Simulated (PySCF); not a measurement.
## `C[Se]/C1=C/CC/C=C\CC1`, C₉H₁₄Se

Geometry:
| atom | x (Å) | y (Å) | z (Å) |
| --- | --- | --- | --- |
| C1 | 3.557 | -0.310 | -0.917 |
| Se2 | 2.461 | 1.268 | -0.704 |
| C3 | 0.867 | 0.508 | 0.004 |
| C4 | 0.704 | -0.799 | 0.262 |
| C5 | -0.567 | -1.429 | 0.765 |
| C6 | -1.684 | -1.558 | -0.302 |
| C7 | -2.733 | -0.482 | -0.239 |
| C8 | -2.566 | 0.818 | -0.509 |
| C9 | -1.291 | 1.491 | -0.935 |
| C10 | -0.206 | 1.552 | 0.169 |
| H11 | 3.082 | -1.021 | -1.607 |
| H12 | 3.744 | -0.788 | 0.054 |
| H13 | 4.511 | 0.027 | -1.345 |
| H14 | 1.532 | -1.486 | 0.067 |
| H15 | -0.320 | -2.433 | 1.143 |
| H16 | -0.965 | -0.869 | 1.628 |
| H17 | -1.214 | -1.572 | -1.302 |
| H18 | -2.181 | -2.533 | -0.186 |
| H19 | -3.733 | -0.800 | 0.081 |
| H20 | -3.440 | 1.469 | -0.389 |
| H21 | -0.862 | 0.978 | -1.814 |
| H22 | -1.525 | 2.513 | -1.264 |
| H23 | -0.680 | 1.438 | 1.158 |
| H24 | 0.258 | 2.552 | 0.172 |

Method used: TDDFT CAM-B3LYP/def2-SVP circular dichroism and optical rotation, one conformer, gas phase (PySCF 2.14.0). Geometry: PBE0-D3(BJ)/def2-SVP.

The calculation is non-relativistic, which matters for the atoms heavier than Zn. States above about 6.8 eV (minus the energy of the highest occupied orbital) lie near or above the ionisation threshold and depend on the basis. No stereocentre is labelled: unless the shape is locked (an allene, a helicene, a hindered biaryl), the mirror image is equally populated and a measured rotation or CD is zero.

Q: Which excitations and rotatory strengths does the calculation give?

A: Rotatory strengths R in 10⁻⁴⁰ esu² cm², velocity form and length form (origin at the centre of mass); f in length form.
| state | E (eV) | λ (nm) | f | R (velocity) | R (length) | main |
| --- | --- | --- | --- | --- | --- | --- |
| 1 | 5.00 | 248 | 0.0005 | -5.6 | -7.0 | HOMO→LUMO+1 0.63, HOMO→LUMO+2 0.27 |
| 2 | 5.60 | 222 | 0.134 | -73.7 | -79.0 | HOMO→LUMO 0.83 |
| 3 | 6.22 | 199 | 0.042 | -23.3 | -20.4 | HOMO→LUMO+2 0.31, HOMO→LUMO+3 0.22 |
| 4 | 6.47 | 192 | 0.048 | +58.4 | +55.3 | HOMO→LUMO+3 0.40, HOMO→LUMO+2 0.23 |
| 5 | 6.77 | 183 | 0.054 | +22.8 | +28.5 | HOMO−1→LUMO 0.82 |
| 6 | 7.17 | 173 | 0.002 | -11.2 | -7.9 | HOMO→LUMO+5 0.37, HOMO→LUMO+3 0.17 |
| 7 | 7.36 | 168 | 0.014 | +14.1 | +15.5 | HOMO−1→LUMO+1 0.28, HOMO−1→LUMO+3 0.17 |
| 8 | 7.44 | 167 | 0.103 | -49.9 | -52.7 | HOMO−1→LUMO+2 0.56, HOMO−1→LUMO+1 0.26 |
| 9 | 7.53 | 165 | 0.021 | +28.7 | +28.2 | HOMO−3→LUMO 0.46, HOMO−2→LUMO+1 0.09 |
| 10 | 7.63 | 163 | 0.008 | +4.8 | +6.3 | HOMO→LUMO+6 0.31, HOMO−1→LUMO+3 0.17 |
| 11 | 7.68 | 161 | 0.009 | +6.4 | +7.5 | HOMO→LUMO+6 0.26, HOMO−3→LUMO 0.14 |
| 12 | 7.75 | 160 | 0.163 | +91.8 | +93.3 | HOMO−2→LUMO 0.41, HOMO→LUMO+8 0.10 |

Among the states computed, the strongest CD band (largest |R|) is state 12. The largest dissymmetry factor in size, g = 4R/(D+G), with D and G the electric and magnetic dipole strengths, is -0.11 for state 1 (velocity form, f = 0.0004), among bands with |R| over 0.5. The mirror image has the same energies and oscillator strengths and all R with the opposite sign.

Run time: the PySCF run behind this (24 atoms in its input) took 3.6 min on one thread of Arm Neoverse V2, with a peak memory of 1.3 GiB. The host was shared with other jobs.
